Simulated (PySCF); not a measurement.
## Input and output

[Ra(H2O)6]2+ (singlet). PySCF 2.14.0, RKS B3LYP, Ra CRENBL with ECP78, O def2-SVP, H def2-SVP; non-relativistic Hamiltonian with scalar-relativistic core potentials where named; density fitting; no spin-orbit coupling. Purpose: singlet excitations, Tamm-Dancoff B3LYP.

```python
mol = gto.M(atom='''
Ra    -0.00000     0.00000    -0.00000
O      0.00700    -0.00128     2.82744
H      0.77477    -0.01430     3.43431
H     -0.75776     0.01119     3.43811
O     -0.00700     0.00128    -2.82744
H      0.75782     0.01051    -3.43810
H     -0.77482    -0.00739    -3.43431
O      2.82649    -0.00700    -0.00700
H      3.43343    -0.77477     0.01066
H      3.43713     0.75777    -0.02766
O      0.00700     2.82696     0.00126
H      0.00258     3.43538     0.76785
H      0.01444     3.43604    -0.76478
O     -2.82649     0.00700     0.00700
H     -3.43334     0.77475     0.02835
H     -3.43723    -0.75775    -0.01134
O     -0.00700    -2.82696    -0.00126
H      0.00121    -3.43607     0.76474
H     -0.01823    -3.43534    -0.76781''',
    basis={'Ra': 'CRENBL', 'O': 'def2-SVP', 'H': 'def2-SVP'},
    ecp={'Ra': 'CRENBL'},
    charge=2, spin=0)
mf = dft.RKS(mol, xc='B3LYP')
mf.grids.atom_grid = (50, 194)
mf = mf.density_fit()  # fitting sets: Ra AutoAux, O def2-universal-JKFIT, H def2-universal-JKFIT
mf.conv_tol = 1e-08; mf.max_cycle = 55
mf.kernel(dm0)  # dm0: converged density of the relaxed state
td = mf.TDA(); td.nstates = 8; td.kernel()
```

Run from Python with OMP_NUM_THREADS=4; the lines above give its settings. Where DIIS fails, smearing, a level shift and second-order steps follow.
It took 120 s on 4 threads of Arm Neoverse V1, on a shared host, from an already converged density.

Q: Where do the frontier levels lie, over both spins?

A: HOMO -16.21 eV, LUMO -7.60 eV. 

Q: What are the Mulliken charges and spins?

A: 
| atom | charge (e) | spin (e) |
| --- | --- | --- |
| Ra1 | 1.154 | 0.000 |
| O2 | -0.324 | 0.000 |
| H3 | 0.233 | 0.000 |
| H4 | 0.233 | 0.000 |
| O5 | -0.324 | 0.000 |
| H6 | 0.233 | 0.000 |
| H7 | 0.233 | 0.000 |
| O8 | -0.324 | 0.000 |
| H9 | 0.233 | 0.000 |
| H10 | 0.233 | 0.000 |
| O11 | -0.324 | 0.000 |
| H12 | 0.233 | 0.000 |
| H13 | 0.233 | 0.000 |
| O14 | -0.324 | 0.000 |
| H15 | 0.233 | 0.000 |
| H16 | 0.233 | 0.000 |
| O17 | -0.324 | 0.000 |
| H18 | 0.233 | 0.000 |
| H19 | 0.233 | 0.000 |

Q: Which singlet excitations follow (Tamm-Dancoff, 8 states)?

A: 
| state | eV | oscillator strength |
| --- | --- | --- |
| 1 | 7.75 | 0.0493 |
| 2 | 7.76 | 0.0493 |
| 3 | 7.76 | 0.0495 |
| 4 | 7.81 | 0.0001 |
| 5 | 7.81 | 0.0003 |
| 6 | 7.81 | 0.0004 |
| 7 | 8.75 | 0.0000 |
| 8 | 8.75 | 0.0000 |
Functionals without range separation put charge-transfer states too low; the basis has no diffuse functions.

The geometry was relaxed with PBE (Ra CRENBL with ECP78, O def2-SVP, H def2-SVP).
